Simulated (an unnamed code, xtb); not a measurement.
# Two isomers of C5H6F2O2

We compare I, `O=C1OCC[C@@H](F)[C@H]1F`, a singlet, with II, `O=C(F)CCCC(=O)F`, a singlet. Both are isolated molecules in the gas phase, relaxed with B3LYP/def2-SVP, each in the lowest conformer that the search found.

I (Å):

```tsv
atom	x (Å)	y (Å)	z (Å)
C	0.3966	-0.7650	1.1312
C	-1.6714	0.5305	1.3490
C	-1.7618	0.6806	-0.1646
C	-0.3575	0.7972	-0.7371
C	0.4194	-0.4580	-0.3769
F	0.2754	1.8892	-0.1578
F	1.7097	-0.3786	-0.8156
O	1.3009	-1.3059	1.6939
O	-0.7743	-0.5120	1.7641
H	-1.3247	1.4748	1.7979
H	-2.6455	0.2759	1.7884
H	-2.2748	-0.1841	-0.6172
H	-2.3487	1.5791	-0.4115
H	-0.3507	0.9495	-1.8293
H	-0.0708	-1.3193	-0.8710
```

II (Å):

```xyz
15

C     0.9072   -1.2506    0.0963
C    -0.1251   -0.2936   -0.4324
C    -0.4929    0.8319    0.5384
C     0.6311    1.8279    0.8365
C     1.0472    2.6592   -0.3454
F     1.1430   -2.2413   -0.7904
F     2.0030    3.5468    0.0040
O     1.4876   -1.2209    1.1327
O     0.6495    2.6135   -1.4641
H     0.2422    0.1055   -1.3927
H    -1.0135   -0.8940   -0.6931
H    -0.8221    0.3924    1.4928
H    -1.3553    1.3747    0.1213
H     0.3326    2.5311    1.6326
H     1.5286    1.3190    1.2263
```

Task: Estimate which is lower in electronic energy at CCSD(T)/def2-SVP + ΔMP2/def2-TZVPP, and by roughly how much.

Result: The CCSD(T)/def2-SVP + ΔMP2/def2-TZVPP calculation puts structure II lower, by 25.1 kcal/mol.

Level by level:

```json
{"level": "GFN2-xTB", "geometry": "GFN2-xTB", "E(II) − E(I) (kcal/mol)": "−4.0", "departure from the last row (kcal/mol)": "+21.0", "job, with rough time for the two": "optimisation"}
{"level": "HF/STO-3G", "geometry": "GFN2-xTB", "E(II) − E(I) (kcal/mol)": "+5.7", "departure from the last row (kcal/mol)": "+30.8", "job, with rough time for the two": "single point, 0.5 s"}
{"level": "r2SCAN-D4/def2-SVP", "geometry": "GFN2-xTB", "E(II) − E(I) (kcal/mol)": "−26.1", "departure from the last row (kcal/mol)": "−1.0", "job, with rough time for the two": "single point, 4.6 s"}
{"level": "B3LYP/def2-SVP", "geometry": "B3LYP/def2-SVP", "E(II) − E(I) (kcal/mol)": "−26.6", "departure from the last row (kcal/mol)": "−1.5", "job, with rough time for the two": "optimisation, 58 s"}
{"level": "HF/def2-SVP", "geometry": "B3LYP/def2-SVP", "E(II) − E(I) (kcal/mol)": "−27.0", "departure from the last row (kcal/mol)": "−1.9", "job, with rough time for the two": "part of the CCSD(T) run"}
{"level": "MP2/def2-SVP", "geometry": "B3LYP/def2-SVP", "E(II) − E(I) (kcal/mol)": "−30.7", "departure from the last row (kcal/mol)": "−5.6", "job, with rough time for the two": "part of the CCSD(T) run"}
{"level": "CCSD(T)/def2-SVP", "geometry": "B3LYP/def2-SVP", "E(II) − E(I) (kcal/mol)": "−28.6", "departure from the last row (kcal/mol)": "−3.5", "job, with rough time for the two": "single point"}
{"level": "CCSD(T)/def2-SVP + ΔMP2/def2-TZVPP", "geometry": "B3LYP/def2-SVP", "E(II) − E(I) (kcal/mol)": "−25.1", "departure from the last row (kcal/mol)": "", "job, with rough time for the two": "single point, 2.8 min"}
```

As drawn, II has 1 C=O in place of 2 C–O. Structure I has a 6-membered ring, II no ring.

HF/STO-3G puts the two in the other order. The largest departure from CCSD(T)/def2-SVP + ΔMP2/def2-TZVPP is that of HF/STO-3G, 30.8 kcal/mol. The last row adds to CCSD(T) the change of the MP2 difference between the two basis sets, here +3.5 kcal/mol, a large step that makes the value less sure.

With thermal terms from frequencies at re-optimised GFN2-xTB minima (ideal gas, soft modes damped towards free rotors, one conformer each, 298.15 K, 1 atm): the zero-point term adds −1.4 kcal/mol; ΔH is −25.6 and ΔG −27.5 kcal/mol.

The correlated steps freeze 9 core orbitals. Mirror images aren't counted in ΔG. Run with the unnamed code, xtb 6.7.1; the last row on 4 threads of Arm Neoverse V1 on a shared host.
